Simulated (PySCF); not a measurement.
Mapped SMILES: `[CH3:1][O:2][SiH2:3][O:4][CH3:5]`. Each H is labelled by its parent atom.

GIAO PBE0/pcSseg-1 shifts (PySCF 2.14.0 with density-fitted response routines, gas phase, non-relativistic, equivalent atoms averaged), each against references optimised in the same way as the molecule (TMS, H2O).

On the GFN2-xTB geometry: C1/C5 51.6, O2/O4 17.6, Si3 -34.4, H(Si3) 4.73, H(C1)/H(C5) 3.85 ppm.

What changes on the PBE0-D3(BJ)/def2-SVP geometry?

Answers


| atoms | δ (ppm) | change |
| --- | --- | --- |
| C1/C5 | 53.2 | +1.6 |
| O2/O4 | 35.4 | +17.8 |
| Si3 | -22.7 | +11.7 |
| H(Si3) | 4.54 | -0.19 |
| H(C1)/H(C5) | 3.66 | -0.19 |

Bonds between heavy atoms that differ most (equivalent bonds averaged): O2–Si3 1.618 → 1.658 Å, C1–O2 1.395 → 1.401 Å. Mean change of bonds to hydrogen: C–H +0.012 Å, Si–H +0.027 Å. The two structures also differ in conformation, which adds to the changes.

Run times: of two timed runs behind this (PBE0/pcSseg-1 NMR shielding; inputs of 13 atoms), the shorter took 10 s of wall time and the longer 21 s, on one thread of Intel Xeon Platinum 8259CL (where recorded). Some hosts were shared, so the times are rough.
